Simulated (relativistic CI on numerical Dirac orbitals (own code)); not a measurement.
# Th³⁺: computed level list

These numbers are calculated, not measured: Dirac-Coulomb-Breit CI, orbitals from a KLI potential per configuration, model QED (radiative potential, 1s self-energy scaled to tabulated hydrogen-like ionisation energies), valence Slater integrals scaled by 0.85, P86 correlation energy added to each configuration (own radial code, finite nucleus).

Configuration list (outside the closed core [Xe] 4f14 5d10 6s2): 5f6p⁶, 6p⁶6d, 6p⁶7s, 6p⁶7p, 6p⁶5g, 6p⁶8s, 6p⁶7d, 5f6p⁵6d, 6p⁶6f, 6p⁶8p, 6p⁶9s, 6p⁶8d, 6p⁶7f, 6p⁶9p. Double excitations out of closed p, d and f shells are left out; levels of such configurations are missing from the list, as are those of other unlisted configurations, and high levels can miss mixing partners.

The lowest level is 5f6p⁶ ²F°5/2, with 100 % of that term; Hund's rules for 5f6p⁶ give ²F° with J = 5/2, in agreement.

| No. | Configuration | Term | J | E (cm⁻¹) | % | Landé g | jj configuration (%) |
| --- | --- | --- | --- | --- | --- | --- | --- |
| 1 | 5f6p⁶ | ²F° | 5/2 | 0.0 | 100 | 0.856 | 5f5/2 (100) |
| 2 | 6p⁶6d | ²D | 3/2 | 3343.1 | 99 | 0.799 | 6d3/2 (99) |
| 3 | 5f6p⁶ | ²F° | 7/2 | 3824.5 | 100 | 1.143 | 5f7/2 (100) |
| 4 | 6p⁶6d | ²D | 5/2 | 7735.3 | 99 | 1.200 | 6d5/2 (99) |
| 5 | 6p⁶7s | ²S | 1/2 | 20974.7 | 100 | 2.002 | 7s (100) |
| 6 | 6p⁶7p | ²P° | 1/2 | 58236.1 | 100 | 0.666 | 7p1/2 (100) |
| 7 | 6p⁶7p | ²P° | 3/2 | 69697.8 | 100 | 1.334 | 7p3/2 (100) |
| 8 | 6p⁶7d | ²D | 3/2 | 114585.2 | 99 | 0.800 | 7d3/2 (99) |
| 9 | 6p⁶8s | ²S | 1/2 | 114792.2 | 100 | 2.002 | 8s (100) |
| 10 | 6p⁶7d | ²D | 5/2 | 116211.4 | 99 | 1.200 | 7d5/2 (99) |
| 11 | 6p⁶6f | ²F° | 5/2 | 124007.1 | 100 | 0.857 | 6f5/2 (100) |
| 12 | 6p⁶6f | ²F° | 7/2 | 124391.5 | 100 | 1.143 | 6f7/2 (100) |
| 13 | 6p⁶8p | ²P° | 1/2 | 130389.7 | 100 | 0.666 | 8p1/2 (100) |
| 14 | 6p⁶8p | ²P° | 3/2 | 135252.6 | 100 | 1.334 | 8p3/2 (100) |
| 15 | 5f6p⁵6d | ⁴G | 5/2 | 138892.7 | 94 | 0.592 | 5f5/2 6p3/2^3 6d3/2 (93) |
| 16 | 5f6p⁵6d | ⁴G | 7/2 | 143437.2 | 84 | 0.970 | 5f5/2 6p3/2^3 6d3/2 (48) |
| 17 | 5f6p⁵6d | ⁴D | 1/2 | 147275.8 | 88 | 0.124 | 5f5/2 6p3/2^3 6d3/2 (80) |
| 18 | 5f6p⁵6d | ⁴D | 3/2 | 147626.8 | 60 | 0.969 | 5f5/2 6p3/2^3 6d3/2 (67) |
| 19 | 5f6p⁵6d | ⁴G | 9/2 | 148021.6 | 74 | 1.159 | 5f7/2 6p3/2^3 6d3/2 (45) |
| 20 | 5f6p⁵6d | ⁴F | 5/2 | 148714.7 | 36 | 1.101 | 5f5/2 6p3/2^3 6d3/2 (65) |
| 21 | 5f6p⁵6d | ²F | 5/2 | 149231.1 | 48 | 1.058 | 5f5/2 6p3/2^3 6d5/2 (71) |
| 22 | 5f6p⁵6d | ⁴F | 3/2 | 149592.5 | 78 | 0.552 | 5f5/2 6p3/2^3 6d3/2 (75) |
| 23 | 5f6p⁵6d | ⁴D | 7/2 | 149743.4 | 35 | 1.199 | 5f7/2 6p3/2^3 6d3/2 (50) |
| 24 | 5f6p⁵6d | ²H | 11/2 | 149785.7 | 45 | 1.039 | 5f5/2 6p3/2^3 6d3/2 (83) |
| 25 | 5f6p⁵6d | ⁴I | 13/2 | 150820.8 | 78 | 1.106 | 5f5/2 6p3/2^3 6d5/2 (53) |
| 26 | 5f6p⁵6d | ⁴F | 5/2 | 151365.7 | 69 | 0.992 | 5f5/2 6p3/2^3 6d3/2 (56) |
| 27 | 5f6p⁵6d | ⁴F | 7/2 | 151383.7 | 40 | 1.152 | 5f7/2 6p3/2^3 6d3/2 (33) |
| 28 | 5f6p⁵6d | ⁴G | 11/2 | 151496.1 | 49 | 1.140 | 5f7/2 6p3/2^3 6d3/2 (44) |
| 29 | 5f6p⁵6d | ⁴I | 15/2 | 151558.0 | 100 | 1.200 | 5f7/2 6p3/2^3 6d5/2 (100) |
| 30 | 5f6p⁵6d | ⁴P | 3/2 | 153365.8 | 29 | 1.360 | 5f5/2 6p3/2^3 6d5/2 (70) |

Energies count from the lowest computed level; ° marks odd parity. Filled j subshells are mostly left out of the jj labels.

The mean weight of the leading LS term, summed over parents, in these 30 levels is 80 %, and that of the leading jj configuration (from the same eigenvectors) 81 %.

Correlation outside the listed configurations is missing or only estimated: errors of thousands of cm⁻¹ between configurations and terms are usual at this charge. Rates and lifetimes follow the computed energies and can be off by large factors. The fine structure of a lone outer electron comes out too small, for d and f at times inverted, and misplaced configurations move strength between like terms. 20 of the 22 excited levels that our extract of the measured tables holds in this range could be paired (the sources list more); they are missed by 4059 cm⁻¹ on average and 6751 at most, and levels without a partner can miss by more.

LS names give the leading component of a level, which can be under half, so a name can repeat, a term be missing and a line seem to break the LS rules.

The run behind this needed 3 s on one thread of Intel Xeon Platinum 8259CL (Skylake/Cascade Lake). The host was shared with other jobs, which can slow a run.
